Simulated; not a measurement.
All-electron atom: Kr II in [Ar] 3d9.5 4s2 4p5 5s0.5 (fractional occupations, a model configuration).

Method: scalar-relativistic Kohn-Sham, exchange-only r2SCAN, spin-polarised, spherical densities, finite nucleus; open shells are filled with parallel spins first; meta-GGA in the generalised Kohn-Sham scheme; Fermi nuclear charge, rms radius 4.1884 fm; computed with a radial shooting solver on a logarithmic mesh with Libxc functionals.

Energy parts (eV):
part                   energy
total              -75831.722
kinetic             77614.268
electron-nucleus  -182285.395
Hartree             31403.816
exchange            -2564.411

Orbitals (lengths in bohr, moments of r in powers of bohr; r(90%) holds 90 % of the orbital's charge):
\begin{tabular}{lrrr}
orbital & occ. & eigenvalue (eV) & r(90%) \\ \hline
1s up & 1 & -14218.79 & 0.0742 \\
1s down & 1 & -14218.65 & 0.0742 \\
2s up & 1 & -1903.837 & 0.283 \\
2s down & 1 & -1903.008 & 0.283 \\
2p up & 3 & -1683.630 & 0.261 \\
2p down & 3 & -1682.933 & 0.261 \\
3s up & 1 & -292.9720 & 0.781 \\
3s down & 1 & -291.6986 & 0.782 \\
3p up & 3 & -221.7146 & 0.815 \\
3p down & 3 & -220.3988 & 0.816 \\
3d up & 5 & -104.4791 & 0.891 \\
3d down & 4.5 & -103.0419 & 0.891 \\
4s up & 1 & -39.1037 & 2.21 \\
4s down & 1 & -37.4697 & 2.23 \\
4p up & 3 & -23.2551 & 2.62 \\
4p down & 2 & -21.7238 & 2.64 \\
5s up & 0.5 & -6.6564 & 6.66 \\
4d up & 0 & -4.3327 & 5.83 \\
5p up & 0 & -4.2114 & 7.68 \\
\end{tabular}

The highest occupied level is 5s up at -6.656 eV. Spin moment in Bohr magnetons: 2. The electron density at the nucleus is 5.012e+04 e/bohr^3 (large components only). Summed over all electrons, <r^2> = 41.09 bohr^2, which gives a Langevin (diamagnetic) susceptibility term of -32.5 x 10^-6 cm^3/mol. The spin density at the nucleus is 2.454 e/bohr^3 (1s -0.246, 2s -1.105, 3s 1.178, 4s 0.457, 5s 2.170).

The run behind this needed 0.2 s (wall time) on one thread (processor not recorded).
